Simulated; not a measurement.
Results of a calculation; reference values are marked as such.
The samarium ion Sm2+, 60 electrons, occupied as [Xe] 4f5 6s1 (not the ground configuration). Code: a radial shooting solver on a logarithmic mesh with Libxc functionals. Model: Dirac Kohn-Sham, PBE, spin-unpolarised, spherical densities, point nucleus; open shells fill j = l - 1/2 first.

Unscreened Slater integrals over Kohn-Sham orbitals (eV). Large and small components are both included. Empty in this configuration: 4f7/2.

| integral | value |
|---|---|
| F0(6s1/2,6s1/2) | 7.1641 |
| F0(6s1/2,4f5/2) | 9.2744 |
| G3(6s1/2,4f5/2) | 0.40800 |
| F0(6s1/2,5p3/2) | 8.7544 |
| G1(6s1/2,5p3/2) | 0.79676 |
| F0(6s1/2,5p1/2) | 8.8155 |
| G1(6s1/2,5p1/2) | 0.69238 |
| F0(6s1/2,4f7/2) | 9.2665 |
| G3(6s1/2,4f7/2) | 0.41506 |
| F0(4f5/2,4f5/2) | 27.925 |
| F2(4f5/2,4f5/2) | 13.079 |
| F4(4f5/2,4f5/2) | 8.1666 |
| F0(4f5/2,5p3/2) | 18.016 |
| F2(4f5/2,5p3/2) | 6.3376 |
| G2(4f5/2,5p3/2) | 3.3906 |
| G4(4f5/2,5p3/2) | 2.6061 |
| F0(4f5/2,5p1/2) | 18.795 |
| G2(4f5/2,5p1/2) | 3.8630 |
| F0(4f5/2,4f7/2) | 27.767 |
| F2(4f5/2,4f7/2) | 12.998 |
| F4(4f5/2,4f7/2) | 8.1144 |
| G2(4f5/2,4f7/2) | 12.973 |
| G4(4f5/2,4f7/2) | 8.0997 |
| G6(4f5/2,4f7/2) | 5.8158 |
| F0(5p3/2,5p3/2) | 15.105 |
| F2(5p3/2,5p3/2) | 8.1590 |
| F0(5p3/2,5p1/2) | 15.493 |
| G2(5p3/2,5p1/2) | 8.2957 |
| F0(5p3/2,4f7/2) | 17.974 |
| F2(5p3/2,4f7/2) | 6.3743 |
| G2(5p3/2,4f7/2) | 3.4532 |
| G4(5p3/2,4f7/2) | 2.6466 |
| F0(5p1/2,5p1/2) | 15.923 |
| F0(5p1/2,4f7/2) | 18.748 |
| G4(5p1/2,4f7/2) | 2.9782 |
| F0(4f7/2,4f7/2) | 27.611 |
| F2(4f7/2,4f7/2) | 12.919 |
| F4(4f7/2,4f7/2) | 8.0638 |
| F6(4f7/2,4f7/2) | 5.7895 |

Timing: the run behind this took 0.22 s on one thread of Arm Neoverse N1. The host was shared with other jobs.
